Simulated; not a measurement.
Reactions of C2H8InNS (`C[CH2][In]([NH2])[SH]`).

Calculated with an electronic-structure code (gas phase, PBE0-D4/def2-TZVP geometries, no zero-point term in ΔE). CBS: MP2 limit from def2 TZ/QZ plus the TZ coupled-cluster correction, frozen cores. This one scheme is used for every species, atoms too. Functionals use def2-TZVPP. No spin–orbit coupling; open shells (•) take unrestricted orbitals. Spin–orbit coupling would lower the free atoms: a little for C, S; strongly for In. Elements past krypton have def2 core potentials. Bonds to Br, In are less sure, by a few kJ/mol each and by 10 to 20 or more in all where they break to atoms, as the def2 sets lack core-valence functions. Scalar relativity is left out up to krypton. Each species was taken in one conformer, which may not be the lowest.

| reaction | CCSD(T)/CBS(def2) (kJ/mol) |
| --- | --- |
| `C[CH2][In]([NH2])[SH]` + HCl → `C[CH2][In]([NH2])[Cl]` + H₂S | ? |
| `C[CH2][In]([NH2])[SH]` + silanol → `[NH2][In]([SH])[O][SiH3]` + ethane | ? |
| `C[CH2][In]([NH2])[SH]` → 2 C• + 8 H• + In• + N• + S• | ? |
| `C[CH2][In]([NH2])[SH]` + H–F → `C[CH2][In]([F])[SH]` + NH₃ | -57 |
| `C[CH2][In]([NH2])[SH]` + HBr → `[NH2][In]([SH])[Br]` + ethane | -161 |
| `C[CH2][In]([NH2])[SH]` + `F[SiH2][SiH2]Cl` → `C[CH2][In]([NH2])[Cl]` + `F[SiH2][SiH2]S` | -3 |
| `C[CH2][In]([NH2])[SH]` → `C[CH2][In][NH2]`• + `[SH]`• | 340 |
| `C[CH2][In]([NH2])[SH]` + `CCC(=O)O` → `[NH2][In]([OH])[SH]` + `CCC(=O)CC` | -10 |
| `C[CH2][In]([NH2])[SH]` + propane → `C[CH2][In]([NH2])[CH](C)C` + H₂S | 132 |
| `C[CH2][In]([NH2])[SH]` + `CC(C)C` → `C[CH2][In]([NH2])[CH](C)C` + CH₃SH | 153 |

Task: Fill in the missing values. (Best estimate.)

Result: the program gave: `C[CH2][In]([NH2])[SH]` + HCl → `C[CH2][In]([NH2])[Cl]` + H₂S: -37.1 kJ/mol; `C[CH2][In]([NH2])[SH]` + silanol → `[NH2][In]([SH])[O][SiH3]` + ethane: -72.6 kJ/mol; `C[CH2][In]([NH2])[SH]` → 2 C• + 8 H• + In• + N• + S•: +4402.0 kJ/mol.

Largest T1 diagnostic: 0.017, for `C[CH2][In][NH2]`•.

Wall times of runs on species here (2 to 21 atoms): PBE0-D4/def2-TZVPP single point (23 runs), 0.15 to 23 s each on 2 to 4 threads, plus one NVIDIA H100 GPU for 4 of the runs; PBE0-D4/def2-TZVP vibrational analysis (17 runs), 1.2 s to 6.2 min each on 2 to 4 threads, plus one NVIDIA H100 GPU for one of the runs. They ran on various AMD EPYC, Arm Neoverse and Intel Xeon processors (where recorded). Some hosts and some GPUs were shared with other jobs. The program was a development build.
